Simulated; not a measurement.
Reactions of CH8SeSi2, SMILES `[SiH3]C[SiH2][SeH]`.

Computed with an electronic-structure code on PBE0-D4/def2-TZVP structures; ΔE is electronic, products minus reactants. CBS: MP2 limit from def2 TZ/QZ plus the TZ coupled-cluster correction, frozen cores. This one scheme is used for every species, atoms too. DFT in def2-TZVPP. Open shells (•) are unrestricted, without spin–orbit coupling. Spin–orbit coupling would lower the free atoms: a little for C, Si; clearly for Se. Bonds to Br, Se are less sure, by a few kJ/mol each and by 10 to 20 or more in all where they break to atoms, as the def2 sets lack core-valence functions. Scalar relativity is left out up to krypton. Each species was taken in one conformer, which may not be the lowest.

| reaction | PBE-D4 (eV) | CCSD(T)/CBS(def2) (eV) |
| --- | --- | --- |
| `[SiH3]C[SiH2][SeH]` → `[CH2][SiH3]`• + `[SiH2][SeH]`• | 3.74 | 3.97 |
| `[SiH3]C[SiH2][SeH]` + HCl → `[SiH3]C[SiH2]Cl` + H₂Se | -0.33 | -0.35 |
| `[SiH3]C[SiH2][SeH]` + H₂S → `SC[SiH2][SeH]` + SiH₄ | 0.64 | 0.68 |
| `[SiH3]C[SiH2][SeH]` + HBr → `[SiH3]C[SiH2]Br` + H₂Se | -0.30 | -0.35 |
| `[SiH3]C[SiH2][SeH]` + `BC` → `BCC[SiH3]` + `[SiH3][SeH]` | 0.70 | 0.71 |
| `[SiH3]C[SiH2][SeH]` → `C[SiH2][SiH2][SeH]` | -0.10 | 0.04 |
| `[SiH3]C[SiH2][SeH]` + `[CH3][AlH][CH3]` → `[CH3][AlH][SiH2][SeH]` + `CC[SiH3]` | 0.43 | 0.56 |
| `[SiH3]C[SiH2][SeH]` + HCl → `ClC[SiH2][SeH]` + SiH₄ | 0.76 | 0.81 |
| `[SiH3]C[SiH2][SeH]` + `C=S` → `[SiH3]C[SiH2]C=S` + H₂Se | 0.60 | 0.64 |
| `[SiH3]C[SiH2][SeH]` → C• + 8 H• + Se• + 2 Si• | 39.10 | 39.40 |

Largest T1 diagnostic: 0.016, for `C=S`.

Wall-clock times of runs on species here (2 to 13 atoms): PBE-D4/def2-TZVPP single point (21 runs), 0.2 to 4.1 s each; PBE0-D4/def2-TZVPP single point (21 runs), 0.2 to 5.5 s each; PBE0-D4/def2-TZVP vibrational analysis (17 runs), 1.5 s to 4.1 min each; CCSD(T)/def2-TZVPP single point (21 runs), 0.25 s to 4.3 min each. They ran on 2 to 4 threads of various AMD EPYC, Arm Neoverse and Intel Xeon processors (where recorded). Some hosts were shared with other jobs. The program was a development build.
